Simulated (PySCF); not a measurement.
Several molecules and their computed UV-vis stick spectra, shuffled. The calculation used TDDFT PBE0/def2-SVPD, vertical, gas phase, core orbitals frozen in the response in PySCF. Geometries: GFN2-xTB; one conformer of each isolated species. Triplets are in the Tamm–Dancoff approximation.

A. `CC[Si@@H]1CC[C@H]1F`
B. `C#C[C@H]1C[C@H](NC)C1`
C. `C#CC[C@@H](CF)OC`
D. `C1C=CO[C@@H](C1)CF`
E. `C[C@@H]1C=C(F)[C@@H](C)O1`

Lowest singlet levels (six at most, fewer where fewer were computed) with oscillator strengths:

1. 6.75 eV (f 0.000); 7.02 eV (f 0.005); 7.06 eV (f 0.001); 7.28 eV (f 0.007); 7.60 eV (f 0.006); 7.66 eV (f 0.031); T1 5.46 eV
2. 6.07 eV (f 0.005); 6.61 eV (f 0.072); 6.81 eV (f 0.016); 6.99 eV (f 0.111); 7.09 eV (f 0.006); 7.34 eV (f 0.016); T1 4.35 eV
3. 6.22 eV (f 0.138); 6.72 eV (f 0.005); 7.00 eV (f 0.003); 7.38 eV (f 0.011); 7.51 eV (f 0.076); 7.56 eV (f 0.022); T1 4.45 eV
4. 6.01 eV (f 0.006); 6.43 eV (f 0.010); 6.46 eV (f 0.013); 6.66 eV (f 0.001); 6.72 eV (f 0.013); 6.88 eV (f 0.002); T1 5.38 eV
5. 6.51 eV (f 0.022); 6.95 eV (f 0.009); 7.10 eV (f 0.072); 7.16 eV (f 0.015); 7.26 eV (f 0.019); 7.58 eV (f 0.017); T1 5.97 eV

Question: Match each spectrum to its molecule.

Answer: 1 = C, 2 = D, 3 = E, 4 = B, 5 = A.
- A: S1 at 6.51 eV, HOMO→LUMO (85%); Löwdin shares by element: HOMO carbon 37% or more, fluorine 20%, silicon 18% (atoms not listed hold the other 25%); LUMO silicon 21%, carbon 20% or more, hydrogen 9% or more (atoms not listed hold the other 50%); HOMO -7.47 and LUMO 0.26 eV.
- B: S1 at 6.01 eV, HOMO→LUMO (82%), HOMO→LUMO+1 (8%); Löwdin shares by element: HOMO nitrogen 55%, carbon 19% or more, hydrogen 5% or more (atoms not listed hold the other 21%); LUMO carbon 27% or more, hydrogen 16% or more (atoms not listed hold the other 57%); HOMO -6.51 and LUMO 0.76 eV.
- C: S1 at 6.75 eV, HOMO-1→LUMO (28%), HOMO-1→LUMO+2 (22%), HOMO-1→LUMO+1 (19%); Löwdin shares by element: HOMO oxygen 48%, carbon 23% or more (atoms not listed hold the other 29%); LUMO carbon 51% or more (atoms not listed hold the other 49%); HOMO -7.64 and LUMO 0.72 eV.
- D: S1 at 6.07 eV, HOMO→LUMO (84%), HOMO→LUMO+1 (12%); Löwdin shares by element: HOMO carbon 62% or more, oxygen 24%; LUMO carbon 43% or more (atoms not listed hold the other 57%); HOMO -6.60 and LUMO 0.61 eV.
- E: S1 at 6.22 eV, HOMO→LUMO (88%), HOMO-1→LUMO (10%); Löwdin shares by element: HOMO carbon 42% or more, oxygen 20% (atoms not listed hold the other 39%); LUMO carbon 50% or more, fluorine 6%, hydrogen 6% or more (atoms not listed hold the other 37%); HOMO -7.00 and LUMO 0.24 eV.
B and D have S1 within 0.07 eV of each other; their strongest listed levels stand at 6.46 eV (f 0.013) and 6.99 eV (f 0.111).
D and E have S1 within 0.15 eV of each other; their strongest listed levels stand at 6.99 eV (f 0.111) and 6.22 eV (f 0.138).

Time and hardware: 5 timed runs behind this (TDDFT PBE0/def2-SVPD; inputs of 17 to 19 atoms) took 46 s to 2.8 min of wall time each (median 59 s), on one thread of Arm Neoverse V1 or Intel Xeon at 2.5 GHz (where recorded). Some hosts were shared with other jobs.
